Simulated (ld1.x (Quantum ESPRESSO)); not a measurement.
## radium (Ra): what ld1.x (Quantum ESPRESSO) 7.5 does with a changed input

Command:

```bash
ld1.x < Ra.in > Ra.out
```

Input:

```
&input
   title='Ra', zed=88., rel=1, dft='PZ', iswitch=3, xmin=-4.5,
   config='[Rn] 6d0 7s1.5 7p0.5',
   nld=3, rlderiv=4.55, eminld=-2.0, emaxld=5.0, deld=0.02
 /
 &inputp
   pseudotype=2, tm=.true., lloc=-2, rcloc=3.70,
   nlcc=.true., rcore=1.80,
   file_pseudopw='Ra.UPF', file_wfcaegen='ae.wfc', file_wfcncgen='nc.wfc', file_beta='beta', file_chi='chi'
 /
3
7S  1  0   1.50   0.00  4.20  4.20  0.0
7P  2  1   0.50   0.00  3.65  3.65  0.0
6D  3  2   0.00   0.00  4.20  4.20  0.0
 &test
   configts(1)='6d0 7s1.5 7p0.5'
 /
```

This is an input that runs to its end, with one change: mesh start xmin=-4.5.

Problem. How does the run end?

Solution. The program runs through. The occupied levels of the test differ from the all-electron ones by at most 0.00000 Ry (unchanged input: 0.00000 Ry).

```

     Etot =  -49919.056149 Ry,  -24959.528074 Ha, -679183.358952 eV
     Etotps =   -12.529962 Ry,      -6.264981 Ha,    -170.478820 eV

     Ekin =       0.310100 Ry,       0.155050 Ha,       4.219122 eV
     Encl =      -1.732831 Ry,      -0.866415 Ha,     -23.576365 eV
     Ehrt =       0.703783 Ry,       0.351892 Ha,       9.575460 eV
     Ecxc =     -12.038350 Ry,      -6.019175 Ha,    -163.790096 eV
     (Ecc =     -11.434659 Ry,      -5.717329 Ha,    -155.576458 eV)
     Epseu=       0.227336 Ry,       0.113668 Ha,       3.093059 eV

     ---------------------- End of pseudopotential test ----------------------
```

Timing: of two timed runs behind this, the shorter took 0.58 s of wall time and the longer 2.9 s, on one thread (processor not recorded).
